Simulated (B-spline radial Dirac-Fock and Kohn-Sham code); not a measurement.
# Radiative decay of the 1s hole in Th⁴⁺

System: thorium as Th⁴⁺, configuration [Xe] 4f14 5d10 6s2 6p6.

Method: one-electron (LDA, Dirac) transition rates at Dirac-Fock energies. Computed with a radial B-spline solver.

```
line  multipole  energy (eV)  width (meV)  share (%)
K-L1         M1      89164.6         80.9     0.0973
K-L2         E1      89949.6        24700       29.7
K-L3         E1      93342.2        40100       48.2
K-M1         M1     104450.9         25.9     0.0311
K-M2         E1     104804.6         4530       5.44
K-M3         E1     105588.7         8910       10.7
K-M4         E2     106149.3          153      0.184
K-M5         E2     106308.0          177      0.213
K-N2         E1     108464.9         1120       1.35
K-N3         E1     108668.8         2280       2.74
K-N4         E2     108923.6         44.3     0.0532
K-N5         E2     108961.3         51.3     0.0617
K-O2         E1     109407.2          263      0.316
K-O3         E1     109453.5          532      0.640
K-P2         E1     109620.1         52.0     0.0626
K-P3         E1     109628.9          104      0.126
```

The listed lines hold 100.0 % of the radiative rate. The radiative width is 83.2 eV in the length form and 85.1 eV in the velocity form; the two differ because the transition energies are not eigenvalue differences of the potential that gave the orbitals. Kα2/Kα1 is 0.617 and Kβ/Kα is 0.282.
